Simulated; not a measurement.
Cm VIII, configuration [Hg] 5f5 6p4. Method: scalar-relativistic Kohn-Sham, PBE, spin-unpolarised, spherical densities, point nucleus; computed with a radial shooting solver on a logarithmic mesh with Libxc functionals.

Radial electron density D(r) = 4 pi r^2 rho(r):

| r (bohr) | D(r) (e/bohr) |
|---|---|
| 0.002385 | 73.79 |
| 0.002777 | 84.81 |
| 0.003233 | 96.27 |
| 0.003763 | 107.7 |
| 0.004381 | 118.5 |
| 0.0051 | 127.9 |
| 0.005938 | 135.2 |
| 0.006913 | 139.7 |
| 0.008047 | 140.7 |
| 0.009368 | 138.5 |
| 0.01091 | 133.7 |
| 0.0127 | 127.9 |
| 0.01478 | 123.5 |
| 0.01721 | 123.2 |
| 0.02003 | 129.3 |
| 0.02332 | 142.3 |
| 0.02715 | 160.2 |
| 0.03161 | 178.2 |
| 0.03679 | 189.7 |
| 0.04283 | 189.7 |
| 0.04987 | 178.3 |
| 0.05805 | 162.1 |
| 0.06758 | 151.8 |
| 0.07868 | 155.7 |
| 0.09159 | 171.2 |
| 0.1066 | 184.5 |
| 0.1241 | 180.2 |
| 0.1445 | 155.8 |
| 0.1682 | 127.6 |
| 0.1958 | 116.0 |
| 0.228 | 124.8 |
| 0.2654 | 135.9 |
| 0.309 | 128.1 |
| 0.3597 | 99.96 |
| 0.4188 | 68.90 |
| 0.4875 | 50.82 |
| 0.5676 | 45.74 |
| 0.6607 | 43.37 |
| 0.7692 | 37.01 |
| 0.8955 | 27.97 |
| 1.042 | 20.05 |
| 1.214 | 14.44 |
| 1.413 | 10.13 |
| 1.645 | 6.318 |
| 1.915 | 3.236 |
| 2.229 | 1.292 |
| 2.595 | 0.3867 |
| 3.021 | 0.08229 |
| 3.517 | 0.01173 |
| 4.094 | 0.001055 |

D(r) has 4 maxima, at r = 0.00786, 0.0399, 0.112, 0.272 bohr, and minima at 0.0161, 0.0703, 0.196 bohr, inside which lie 1.83, 10.80, 30.18 electrons.

Run time: the run behind this took 0.16 s (wall time) on one thread (processor not recorded).
